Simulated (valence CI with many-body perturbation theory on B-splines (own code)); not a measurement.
## Energy levels of Pa XXVII

Computed by configuration interaction combined with many-body perturbation theory (CI+MBPT): five valence electrons over a frozen Dirac-Fock core [Kr] 4d10 4f14, a basis of 9 s, 9 p, 8 d, 6 f, 3 g, 1 h functions for each j, with the one-electron correlation potential Σ1, the two-electron term Σ2, the three-electron term Σ3, Breit, model QED; selected CI, second order for the rest (own B-spline code, finite nucleus).

No measured spectrum was set against this ion. As an estimate, large intervals hold to a few tenths of a per cent, small ones and those within an open d or f shell to about a per cent. The list stops below the first excitations out of the core.

Levels 1 to 10 of 10, with energies above the lowest level, (5s^2 5p1/2^2 5p3/2) J=3/2. "Leading %" is the weight of the configuration and term that name the level; weights of strongly mixed levels are sums over their largest components and can fall short. In the jj column 3d3/2^4 stands for four electrons in 3d with j = 3/2. Lifetimes count E1, E2, E3, M1 and M2 decay at the calculated energies, and are blank where another channel may lead or the interval is too uncertain; long ones can be off by a factor of two.

```json
{"No.": "1", "Configuration": "5s2 5p3", "Term": "2P°", "J": "3/2", "E (eV)": "0.00", "Leading %": "47", "g": "1.362", "Lifetime": "", "Second component": "26 % 5s2 5p3 2D°", "Leading jj": "5s^2 5p1/2^2 5p3/2 (99 %)"}
{"No.": "2", "Configuration": "5s2 5p3", "Term": "4S°", "J": "3/2", "E (eV)": "59.39", "Leading %": "55", "g": "1.459", "Lifetime": "482 ns", "Second component": "44 % 5s2 5p3 2D°", "Leading jj": "5s^2 5p1/2 5p3/2^2 (99 %)"}
{"No.": "3", "Configuration": "5s2 5p3", "Term": "2D°", "J": "5/2", "E (eV)": "62.60", "Leading %": "99", "g": "1.198", "Lifetime": "1.71 μs", "Second component": "", "Leading jj": "5s^2 5p1/2 5p3/2^2 (99 %)"}
{"No.": "4", "Configuration": "5s2 5p3", "Term": "2P°", "J": "1/2", "E (eV)": "66.70", "Leading %": "99", "g": "0.662", "Lifetime": "676 ns", "Second component": "", "Leading jj": "5s^2 5p1/2 5p3/2^2 (99 %)"}
{"No.": "5", "Configuration": "5s2 5p2 5d", "Term": "2D", "J": "3/2", "E (eV)": "100.39", "Leading %": "39", "g": "0.791", "Lifetime": "75.1 ps", "Second component": "34 % 5s2 5p2 5d 4F", "Leading jj": "5s^2 5p1/2^2 5d3/2 (98 %)"}
{"No.": "6", "Configuration": "5s2 5p2 5d", "Term": "2D", "J": "5/2", "E (eV)": "114.23", "Leading %": "25", "g": "1.256", "Lifetime": "8.82 ps", "Second component": "17 % 5s2 5p2 5d 4D", "Leading jj": "5s^2 5p1/2^2 5d5/2 (83 %)"}
{"No.": "7", "Configuration": "5s 5p4", "Term": "4P", "J": "5/2", "E (eV)": "124.99", "Leading %": "60", "g": "1.430", "Lifetime": "5.56 ps", "Second component": "22 % 5s 5p4 2D", "Leading jj": "5s 5p1/2^2 5p3/2^2 (82 %)"}
{"No.": "8", "Configuration": "5s2 5p3", "Term": "2P°", "J": "3/2", "E (eV)": "126.73", "Leading %": "52", "g": "1.308", "Lifetime": "224 ns", "Second component": "28 % 5s2 5p3 2D°", "Leading jj": "5s^2 5p3/2^3 (98 %)"}
{"No.": "9", "Configuration": "5s 5p4", "Term": "2S", "J": "1/2", "E (eV)": "132.53", "Leading %": "59", "g": "2.099", "Lifetime": "5.42 ps", "Second component": "29 % 5s 5p4 4P", "Leading jj": "5s 5p1/2^2 5p3/2^2 (94 %)"}
{"No.": "10", "Configuration": "5s 5p4", "Term": "2P", "J": "3/2", "E (eV)": "133.51", "Leading %": "41", "g": "1.179", "Lifetime": "2.63 ps", "Second component": "34 % 5s 5p4 2D", "Leading jj": "5s 5p1/2^2 5p3/2^2 (90 %)"}
```

The ionisation energy to 5s2 5p2 3P_0 of the next ion comes out as 770.69 eV (NIST: 790 ± 40 eV (theoretical)). All 10 levels together are meant to be complete up to 141.59 eV.

Run time: the run behind this needed 2.2 min of wall time on one thread of Arm Neoverse V1. The host was shared with other jobs, which can slow a run.
